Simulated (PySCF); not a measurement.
PySCF input:

```python
from pyscf import gto, scf, dft

mol = gto.M(
    atom='''
    N    -0.00000000   -0.00000000   -1.25788698
    C    -0.00000000   -0.00000000   -0.07148933
    O     0.00000000    0.00000000    1.15426811
    ''',
    basis='def2-tzvpd',
    charge=-1,
    spin=0,
    verbose=4,
)

mf = dft.RKS(mol, xc='tpssh').density_fit(auxbasis='def2-universal-jkfit')
mf.grids.level = 3
mf.conv_tol = 1e-9
mf.max_cycle = 100
mf.max_memory = 1500
mf.kernel()
if not mf.converged:
    mf = mf.newton()
    mf.kernel(mf.make_rdm1())
mf.analyze()
```

**Question.** What final total energy does it print?

**Answer.** -168.19923 Eh (TPSSh/def2-TZVPD).
